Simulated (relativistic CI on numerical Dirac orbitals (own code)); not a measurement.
Calculated at this level of theory: Dirac-Coulomb-Breit CI, orbitals from a KLI potential per configuration, model QED, unscaled Slater integrals (own radial code, finite nucleus).

Configurations in the expansion (outside the closed core 1s2): 2s, 2p, 3s, 3p, 3d, 4s, 4p, 4d, 4f, 5s, 5p, 5d, 5f, 5g, 6s, 6p, 6d. Levels of other configurations are missing.

At this charge energies of transitions that change n are usually good to better than 1 %, and those within a shell (Δn = 0) to a few per cent.

Outline of the computed level scheme of Ra LXXXVI. Lowest level of each configuration: 2s 2S_1/2 at 0.0 eV; 2p 2P°_1/2 at 263.3 eV; 3s 2S_1/2 at 16820.6 eV; 3p 2P°_1/2 at 16889.5 eV; 3d 2D_3/2 at 17908.6 eV; 4s 2S_1/2 at 22530.8 eV; 4p 2P°_1/2 at 22558.2 eV; 4d 2D_3/2 at 22983.9 eV; 4f 2F°_5/2 at 23095.8 eV.

Some strong electric-dipole decays among the lowest 15 levels: 3d 2D_5/2 → 2p 2P°_3/2 (3.5e+15 s⁻¹); 3d 2D_3/2 → 2p 2P°_1/2 (3.5e+15 s⁻¹); 3p 2P°_1/2 → 2s 2S_1/2 (1.7e+15 s⁻¹); 4d 2D_3/2 → 2p 2P°_1/2 (1.3e+15 s⁻¹); 4d 2D_5/2 → 2p 2P°_3/2 (1.1e+15 s⁻¹); 3p 2P°_3/2 → 2s 2S_1/2 (9.5e+14 s⁻¹); 4f 2F°_7/2 → 3d 2D_5/2 (7.5e+14 s⁻¹); 4f 2F°_5/2 → 3d 2D_3/2 (7.4e+14 s⁻¹).

Time and hardware: the calculation behind this took 1.4 s of wall time on one thread (processor not recorded).
